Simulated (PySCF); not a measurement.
Start geometry of TiCpCl3, `[Cl][Ti+]1234([Cl])([Cl])<-[cH]5[cH]->1[cH]->2[cH-]->3[cH]->45` from GFN2-xTB (Å):
```
atom  x, y, z in Å
Ti1    0.046   -0.070   -1.204
C2    -1.209   -0.106    0.747
C3    -0.507    1.104    0.736
C4     1.026    0.782    0.724
C5     1.022   -0.658    0.698
C6    -0.289   -1.158    0.741
H7    -2.238   -0.179    0.867
H8    -0.808    2.124    0.860
H9     1.747    1.486    0.884
H10    1.942   -1.212    0.846
H11   -0.560   -2.229    0.876
Cl12   1.873   -0.003   -2.242
Cl13  -1.033    1.672   -2.267
Cl14  -1.031   -1.598   -2.225
```

Task: What comes out of this run: PBE0-D3(BJ)/def2-SVP geometry optimisation, gas phase (PySCF 2.14.0)?

Result: 
```
atom  x, y, z in Å
Ti1    0.0626   -0.0021   -1.2138
C2    -1.2409   -0.0893    0.7142
C3    -0.4953    1.1138    0.7712
C4     0.8741    0.7746    0.8362
C5     0.9763   -0.6415    0.8463
C6    -0.3290   -1.1734    0.7794
H7    -2.3204   -0.1688    0.5905
H8    -0.9014    2.1207    0.7026
H9     1.7097    1.4733    0.8206
H10    1.9036   -1.2118    0.8415
H11   -0.5885   -2.2282    0.7182
Cl12   2.1203   -0.0042   -1.9950
Cl13  -0.8927    1.7208   -2.1882
Cl14  -0.8978   -1.7277   -2.1806
```

The energy falls by 29.0 kcal/mol over 10 energy and gradient evaluations, the largest force component goes from 0.1429 to 3.7e-04 Eh/bohr, and the atoms move by 0.123 Å rms after alignment. The bond that changes most is C3–C4 (both ends carbon bonded to 2 C, Ti and H), which shortens by 0.154 Å. Bonds longer at the end by more than 0.005 Å: 13 of 18; shorter: 4. Among the angles that change most is Ti1–C4–H9, from 133.0° to 117.8°. Among the dihedrals that turn most is H9–C4–C5–C6, from 166° to -176°. Rotational constants go from 1011, 839.0, 820.9 to 946.2, 833.2, 827.0 MHz. The orientation of the end geometry is arbitrary; only internal coordinates are fixed.

The run used 180 basis functions and 80 SCF cycles in all. Time: 8.2 min; peak memory 0.85 GiB. Hardware: one thread of an AMD EPYC (shared host).

Not checked by PBE0-D3(BJ)/def2-SVP frequencies.
